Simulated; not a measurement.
TiP, multiplicity 6 (lowest of 2S+1 = 2, 4, 6, 8 at CCSD(T)/def2-TZVPP on PBE0 minima; our sources give no spin for the ground state, which may be another), most abundant isotopes (47.9479 and 30.9738 u). Constants from fifth-degree fits in 1/R to seven points on the lowest solution found; no spin–orbit coupling, no relativity up to Kr; ω_e x_e and α_e move by some per cent with the fit.

Correlated levels freeze the inner cores; with def2 sets outer-core shells near the valence are correlated too.

Run with Gaussian orbitals. Each number belongs to the level named beside it.

| level | r_e (Å) | ω_e (cm⁻¹) | ω_e x_e (cm⁻¹) | α_e (cm⁻¹) |
|---|---|---|---|---|
| PBE/def2-TZVPP | 2.5015 | 317.3 | 1.22 | 0.000780 |
| CCSD(T)/def2-TZVPP | 2.5516 | 304.9 | 1.25 | 0.000745 |

Q: Derive the rotational constants, the centrifugal constant, the fundamental, the zero-point energy and the force constant.

A: 
μ = 18.81774 u.
- PBE/def2-TZVPP: B_e = 16.8576/(μ r_e²) = 0.14316 cm⁻¹; B₀ = B_e − α_e/2 = 0.14277 cm⁻¹; D = 4B_e³/ω_e² = 1.17e-07 cm⁻¹; fundamental ω_e − 2ω_e x_e = 315 cm⁻¹; zero-point energy ω_e/2 − ω_e x_e/4 = 158 cm⁻¹; k = μ(2πcω_e)² = 112 N/m
- CCSD(T)/def2-TZVPP: B_e = 16.8576/(μ r_e²) = 0.13760 cm⁻¹; B₀ = B_e − α_e/2 = 0.13723 cm⁻¹; D = 4B_e³/ω_e² = 1.12e-07 cm⁻¹; fundamental ω_e − 2ω_e x_e = 302 cm⁻¹; zero-point energy ω_e/2 − ω_e x_e/4 = 152 cm⁻¹; k = μ(2πcω_e)² = 103 N/m

Doubts at one or more of the structures used: T1 above 0.05 (CCSD(T)/def2-TZVPP).
